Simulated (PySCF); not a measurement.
Isomers of C4H8SSi.

All values: PBE0/def2-SVPD (PySCF) at GFN2-xTB geometries, gas phase, one conformer each. Core orbitals are frozen in the response; Δα² is half the sum of the squared differences of the principal polarisabilities.

Task: Rank by HOMO–LUMO gap, lowest first.
A. `[CH:1]#[C:2][SiH2:3][S:4][CH2:5][CH3:6]` with C2–Si3–S4–C5 46°, Si3–S4–C5–C6 74°
B. `[CH2:1]=[CH:2][C@@H:3]1[CH2:4][Si@H:5]1[SH:6]` with C1–C2–C3–C4 -151°, C4–Si5–S6–H 47°
C. `[CH2:1]=[CH:2][SiH:3]1[CH2:4][S:5][CH2:6]1` with C1–C2–Si3–C4 -133°
D. `[CH3:1][C:2]#[C:3][CH2:4][S:5][SiH3:6]` with C3–C4–S5–Si6 64°
E. `[S:1]=[C:2]1[CH2:3][CH2:4][SiH2:5][CH2:6]1` with S1–C2–C3–C4 130°, C2–C3–C4–Si5 31°, C3–C4–Si5–C6 -10°, C4–Si5–C6–C2 -14°

Result: E (4.24 eV), C (5.24 eV), B (5.93 eV), A (6.28 eV), D (6.88 eV).

Task: Rank by dipole moment, lowest first.
A. `[S:1]=[C:2]1[CH2:3][CH2:4][SiH2:5][CH2:6]1` with S1–C2–C3–C4 130°, C2–C3–C4–Si5 31°, C3–C4–Si5–C6 -10°, C4–Si5–C6–C2 -14°
B. `[CH2:1]=[CH:2][C@@H:3]1[CH2:4][Si@H:5]1[SH:6]` with C1–C2–C3–C4 -151°, C4–Si5–S6–H 47°
C. `[CH2:1]=[CH:2][C@@H:3]1[CH2:4][Si@@H:5]1[SH:6]` with C1–C2–C3–C4 19°, C4–Si5–S6–H -55°
D. `[CH2:1]=[CH:2][SiH:3]1[CH2:4][S:5][CH2:6]1` with C1–C2–Si3–C4 -133°
E. `[CH:1]#[C:2][SiH2:3][CH2:4][S:5][CH3:6]` with C2–Si3–C4–S5 180°, Si3–C4–S5–C6 180°

Result: B (0.71 D), C (1.48 D), E (1.93 D), D (2.64 D), A (3.13 D).

All values together:

```
              SMILES  μ (D)  HOMO (eV)  LUMO (eV)  α (Å³)  Δα (Å³)
      S=C1CC[SiH2]C1   3.13      -6.23      -1.99   13.92     6.18
 C=C[C@@H]1C[Si@H]1S   0.71      -6.27      -0.34   14.88     7.62
       C=C[SiH]1CSC1   2.64      -6.22      -0.99   13.75     6.43
C=C[C@@H]1C[Si@@H]1S   1.48      -6.35      -0.37   14.16     4.05
        CCC#C[SiH2]S   2.67      -7.22      -0.43   14.47     7.29
        C#C[SiH2]SCC   1.90      -6.85      -0.57   13.83     3.44
        C#C[SiH2]CSC   1.93      -6.41      -0.20   14.18     7.41
        CC#CCS[SiH3]   1.93      -6.84       0.04   14.30     5.71
```

Conformers: `[S:1]=[C:2]1[CH2:3][CH2:4][SiH2:5][CH2:6]1` with S1–C2–C3–C4 130°, C2–C3–C4–Si5 31°, C3–C4–Si5–C6 -10°, C4–Si5–C6–C2 -14°; `[CH2:1]=[CH:2][C@@H:3]1[CH2:4][Si@H:5]1[SH:6]` with C1–C2–C3–C4 -151°, C4–Si5–S6–H 47°; `[CH2:1]=[CH:2][SiH:3]1[CH2:4][S:5][CH2:6]1` with C1–C2–Si3–C4 -133°; `[CH2:1]=[CH:2][C@@H:3]1[CH2:4][Si@@H:5]1[SH:6]` with C1–C2–C3–C4 19°, C4–Si5–S6–H -55°; `[CH3:1][CH2:2][C:3]#[C:4][SiH2:5][SH:6]` with C4–Si5–S6–H -54°; `[CH:1]#[C:2][SiH2:3][S:4][CH2:5][CH3:6]` with C2–Si3–S4–C5 46°, Si3–S4–C5–C6 74°; `[CH:1]#[C:2][SiH2:3][CH2:4][S:5][CH3:6]` with C2–Si3–C4–S5 180°, Si3–C4–S5–C6 180°; `[CH3:1][C:2]#[C:3][CH2:4][S:5][SiH3:6]` with C3–C4–S5–Si6 64°.

Time and hardware: 8 timed runs behind this (TDDFT PBE0/def2-SVPD; inputs of 14 atoms) needed 21 to 61 s of wall time each (median 30 s), on one thread of Arm Neoverse N1 or Arm Neoverse V2. The hosts were shared with other jobs, which can slow a run.
